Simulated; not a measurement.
Np I, 93 electrons, occupied as [Rn] 5f5 6d1 7s1 (not the ground configuration). Calculated with a radial shooting solver on a logarithmic mesh with Libxc functionals: scalar-relativistic Kohn-Sham, LDA (Slater exchange, Perdew-Wang correlation), spin-unpolarised, spherical densities, point nucleus.

Normalised radial functions P(r) = r R(r), r in bohr:

```
   r/bohr * 5p, o 6s, + 6p (the largest magnitude, 1.39, reaches the edge; | marks zero, & curves that meet)
 0.000869                             &o
 0.001028                             &o
 0.001206                             & o
 0.001416                             & o
 0.001661                             & o
 0.001949                             & o
 0.002288                             & o
 0.002706                             +*o
 0.003176                             +*o
 0.003727                             +*o
 0.004373                             +* o
 0.005132                             |& o
 0.006023                             |+*o
 0.007124                             |+&
 0.008361                             |+o*
 0.009811                             |+o*
  0.01151                             |o+ *
  0.01351                             |o+  *
  0.01586                             o +   *
  0.01861                            o|  +   *
  0.02201                           o |  +   *
  0.02583                          o  |  +    *
  0.03031                         o   |  +    *
  0.03557                         o   |  +   *
  0.04174                         o   | +   *
  0.04899                          o  |+  *
  0.05795                            o&
    0.068                          * +|o
   0.0798                      *   +  |  o
  0.09365                   *     +   |    o
   0.1099                  *      +   |    o
    0.129                    *    +   |   o
   0.1526                         *  +|o
    0.179                          o  |+ *
   0.2101                       o     |   +     *
   0.2465                     o       |     +        *
   0.2893                       o     |     +        *
   0.3395                            o|  +      *
   0.4016                            &|    o
   0.4713                 *     +     |         o
   0.5531       *            +        |          o
   0.6491  *                  +       |      o
   0.7617   *                    +    o
   0.8939       *            o        |+
    1.049             o*              |       +
    1.241          o         *        |             +
    1.456          o              *   |                +
    1.709             o             * |                +
    2.005                  o         *|              +
    2.353                      o      *          +
    2.762                         o   *       +
    3.267                           o *    +
    3.834                            o*  +
    4.499                             &+
    5.279                             &
    6.195                             &
     7.27                             &
      8.6                             &
    10.09                             &
    11.84                             &
     13.9                             &
```

5p: eigenvalue -212.75 eV, 3 radial nodes at r = 0.0588, 0.168, 0.398 bohr, <r> = 0.736 bohr, 90 % of the charge inside 1.05 bohr. 6s: eigenvalue -46.879 eV, 5 radial nodes at r = 0.0151, 0.0622, 0.160, 0.352, 0.762 bohr, <r> = 1.45 bohr, 90 % of the charge inside 2.06 bohr. 6p: eigenvalue -21.497 eV, 4 radial nodes at r = 0.0587, 0.167, 0.383, 0.869 bohr, <r> = 1.82 bohr, 90 % of the charge inside 2.64 bohr.

Time and hardware: the calculation behind this needed 0.43 s of wall time on one thread of Arm Neoverse V2. The host was shared, so the time is rough.
